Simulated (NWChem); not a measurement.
System: GaNH₄F₂; SMILES of its parts N.[F][GaH][F]

Parts of the log:

```
             Northwest Computational Chemistry Package (NWChem) 7.3.0
             --------------------------------------------------------

 C1  symmetry detected

                             Geometry "geometry" -> ""
                             -------------------------

 Output coordinates in angstroms (scale by  1.889725989 to convert to a.u.)

  No.       Tag          Charge          X              Y              Z
 ---- ---------------- ---------- -------------- -------------- --------------
    1 Ga                  31.0000    -0.24825378    -0.00062634     0.35405774
    2 H                    1.0000    -0.41639424    -0.00111202     1.90925540
    3 F                    9.0000    -0.60881772     1.46764306    -0.58364381
    4 F                    9.0000    -0.60276128    -1.47012025    -0.58381167
    5 N                    7.0000     1.80681645     0.00405606    -0.19598985
    6 H                    1.0000     2.50235147     0.00497954     0.54830541
    7 H                    1.0000     1.93149133     0.83400084    -0.77656981
    8 H                    1.0000     1.93491435    -0.82454958    -0.77775276

 Effective nuclear repulsion energy (a.u.)     312.8560504044

  pbe96 is a nonlocal functional; adding pw91lda local functional.

                                 NWChem DFT Module
                                 -----------------

 Summary of "ao basis" -> "ao basis" (spherical)
 ------------------------------------------------------------------------------
       Tag                 Description            Shells   Functions and Types
 ---------------- ------------------------------  ------  ---------------------
 Ga                         def2-svp                12       32   5s4p3d
 H                          def2-svp                 3        5   2s1p
 F                          def2-svp                 6       14   3s2p1d
 N                          def2-svp                 6       14   3s2p1d

            General Information
            -------------------
          SCF calculation type: DFT
          Wavefunction type:  closed shell.
          No. of atoms     :     8
          No. of electrons :    60
           Alpha electrons :    30
            Beta electrons :    30
          Charge           :     0
          Spin multiplicity:     1
          Use of symmetry is: off; symmetry adaption is: off
          Maximum number of iterations: 150
          AO basis - number of functions:    94
                     number of shells:    42
          Convergence on energy requested:  1.00D-06
          Convergence on density requested:  1.00D-05
          Convergence on gradient requested:  5.00D-04

              XC Information
              --------------
          PerdewBurkeErnzerhof Exchange Functional  1.000
            Perdew 1991 LDA Correlation Functional  1.000 local
           PerdewBurkeErnz. Correlation Functional  1.000 non-local

             Grid Information
             ----------------
          Grid used for XC integration:  medium
          Radial quadrature: Mura-Knowles
          Angular quadrature: Lebedev.
          Tag              B.-S. Rad. Rad. Pts. Rad. Cut. Ang. Pts.
          ---              ---------- --------- --------- ---------
          Ga                  1.30      112           9.0       590
          H                   0.35       45          10.0       434
          F                   0.50       49          10.0       434
          N                   0.65       49           9.0       434
          Grid pruning is: on
          Number of quadrature shells:   439
          Spatial weights used:  Erf1

      Superposition of Atomic Density Guess
      -------------------------------------

 Sum of atomic energies:       -2177.80218141

      Non-variational initial energy
      ------------------------------

 Total energy =   -2178.455498
 1-e energy   =   -3662.058254
 2-e energy   =    1170.746706
 HOMO         =      -0.398354
 LUMO         =       0.025479

     ---------------------------------------------
      Total Density - Mulliken Population Analysis
     ---------------------------------------------

    Atom       Charge   Shell Charges
 -----------   ------   -------------------------------------------------------
    1 Ga  31    29.73   2.00  2.00  2.00  0.78  0.16  6.00  5.98  0.50  0.21  8.12  1.83  0.16
    2 H    1     1.11   0.64  0.46  0.01
    3 F    9     9.74   1.99  1.15  0.80  3.57  2.21  0.00
    4 F    9     9.74   1.99  1.15  0.80  3.57  2.21  0.00
    5 N    7     7.44   1.99  1.00  0.41  2.46  1.57  0.01
    6 H    1     0.75   0.58  0.12  0.04
    7 H    1     0.75   0.59  0.12  0.04
    8 H    1     0.75   0.59  0.12  0.04

   convergence    iter        energy       DeltaE   RMS-Dens  Diis-err
 ---------------- ----- ----------------- --------- --------- ---------
 d= 0,ls=0.0,diis     1  -2180.6679345517 -2.49D+03  3.09D-02  1.21D+00
 d= 0,ls=0.0,diis     2  -2180.0248624242  6.43D-01  2.12D-02  8.54D+00
 d= 0,ls=0.0,diis     3  -2180.8100567523 -7.85D-01  1.46D-03  5.89D-02
 d= 0,ls=0.0,diis     4  -2180.8112971593 -1.24D-03  9.35D-04  3.34D-02
 d= 0,ls=0.0,diis     5  -2180.8133174482 -2.02D-03  2.16D-04  6.24D-04
  Resetting Diis
 d= 0,ls=0.0,diis     6  -2180.8133769751 -5.95D-05  5.27D-05  9.76D-05
 d= 0,ls=0.0,diis     7  -2180.8133856291 -8.65D-06  1.73D-05  9.78D-07
 d= 0,ls=0.0,diis     8  -2180.8133854940  1.35D-07  9.59D-06  2.59D-06

         Total DFT energy =    -2180.813385493960
      One electron energy =    -3664.500190338980
           Coulomb energy =     1274.706304217580
    Exchange-Corr. energy =     -103.875549776930
 Nuclear repulsion energy =      312.856050404370

 Numeric. integr. density =       59.999996410110

                       DFT Final Molecular Orbital Analysis
                       ------------------------------------

 Vector   28  Occ=2.000000D+00  E=-2.755395D-01
              MO Center= -5.8D-01,  6.8D-03, -5.6D-01, r^2= 2.6D+00
   Bfn.  Coefficient  Atom+Function         Bfn.  Coefficient  Atom+Function
  ----- ------------  ---------------      ----- ------------  ---------------
    41      0.443796  3 F  px                55     -0.440856  4 F  px
    44     -0.312392  3 F  px                58      0.310370  4 F  px
    57      0.141131  4 F  pz                43     -0.140092  3 F  pz
    60     -0.098689  4 F  pz                46      0.098000  3 F  pz
    18      0.084957  1 Ga d -2              86     -0.062739  7 H  s

 Vector   29  Occ=2.000000D+00  E=-2.703013D-01
              MO Center= -5.9D-01, -6.8D-04, -5.5D-01, r^2= 2.7D+00
   Bfn.  Coefficient  Atom+Function         Bfn.  Coefficient  Atom+Function
  ----- ------------  ---------------      ----- ------------  ---------------
    42      0.362705  3 F  py                56      0.362256  4 F  py
    43      0.287876  3 F  pz                57     -0.287901  4 F  pz
    45     -0.252452  3 F  py                59     -0.252133  4 F  py
    46     -0.208277  3 F  pz                60      0.208298  4 F  pz
    16     -0.097522  1 Ga py                19      0.084310  1 Ga d -1

 Vector   30  Occ=2.000000D+00  E=-2.587276D-01
              MO Center= -4.1D-01, -6.1D-05,  3.0D-01, r^2= 3.4D+00
   Bfn.  Coefficient  Atom+Function         Bfn.  Coefficient  Atom+Function
  ----- ------------  ---------------      ----- ------------  ---------------
    43      0.351436  3 F  pz                57      0.351116  4 F  pz
    34      0.306584  2 H  s                 33      0.282841  2 H  s
    46     -0.238869  3 F  pz                60     -0.238636  4 F  pz
    20     -0.141461  1 Ga d  0              14      0.138857  1 Ga pz
    68     -0.132975  5 N  s                 69     -0.112168  5 N  px

 Vector   31  Occ=0.000000D+00  E=-2.261984D-02
              MO Center=  1.9D+00,  4.0D-03, -4.5D-02, r^2= 4.3D+00
   Bfn.  Coefficient  Atom+Function         Bfn.  Coefficient  Atom+Function
  ----- ------------  ---------------      ----- ------------  ---------------
    68      1.281398  5 N  s                 81     -0.741498  6 H  s
    86     -0.515613  7 H  s                 91     -0.515706  8 H  s
     5     -0.434486  1 Ga s                 67      0.299448  5 N  s
    34      0.285473  2 H  s                 15     -0.153412  1 Ga px
    66      0.146818  5 N  s                 72      0.128878  5 N  px

 Vector   32  Occ=0.000000D+00  E= 1.059553D-02
              MO Center= -8.6D-01, -1.8D-03,  4.2D-01, r^2= 3.7D+00
   Bfn.  Coefficient  Atom+Function         Bfn.  Coefficient  Atom+Function
  ----- ------------  ---------------      ----- ------------  ---------------
    15      0.622019  1 Ga px                 4     -0.560428  1 Ga s
     5     -0.465684  1 Ga s                 34      0.460628  2 H  s
     3      0.261527  1 Ga s                 40      0.225515  3 F  s
    54      0.225497  4 F  s                 81      0.223453  6 H  s
    12      0.209518  1 Ga px                33      0.174469  2 H  s

 Vector   33  Occ=0.000000D+00  E= 4.580510D-02
              MO Center= -1.8D-01, -9.6D-04,  6.9D-01, r^2= 4.6D+00
   Bfn.  Coefficient  Atom+Function         Bfn.  Coefficient  Atom+Function
  ----- ------------  ---------------      ----- ------------  ---------------
    16      1.018698  1 Ga py                40     -0.280994  3 F  s
    54      0.281192  4 F  s                 13      0.221124  1 Ga py
    29      0.142594  1 Ga d -1              10     -0.139211  1 Ga py
    43      0.138809  3 F  pz                57     -0.138907  4 F  pz
    46     -0.117964  3 F  pz                60      0.118041  4 F  pz

     ---------------------------------------------
      Total Density - Mulliken Population Analysis
     ---------------------------------------------

[...]
```

Level: PBE/def2-SVP. The geometry was optimised at B3LYP/6-31G* (spherical d).

### Question
Write an input that gives this output.

### Answer
This is not unique; one that fits is the input that was run:
```
start job
memory heap 200 mb stack 900 mb global 1100 mb
geometry units angstroms noautoz
  Ga    -0.291010    -0.028028     0.290629
  H     -0.572993    -0.329261     1.799488
  F     -0.643962     1.581209    -0.380852
  F     -0.512428    -1.301460    -0.931677
  N      1.796892     0.138830    -0.081811
  H      2.435079     0.017532     0.702886
  H      1.928398     1.067278    -0.484447
  H      2.002741    -0.559961    -0.796487
end
basis spherical
  Ga library def2-svp
  H library def2-svp
  F library def2-svp
  N library def2-svp
end
dft
  xc xpbe96 cpbe96
  iterations 150
  mulliken
end
task dft energy
```
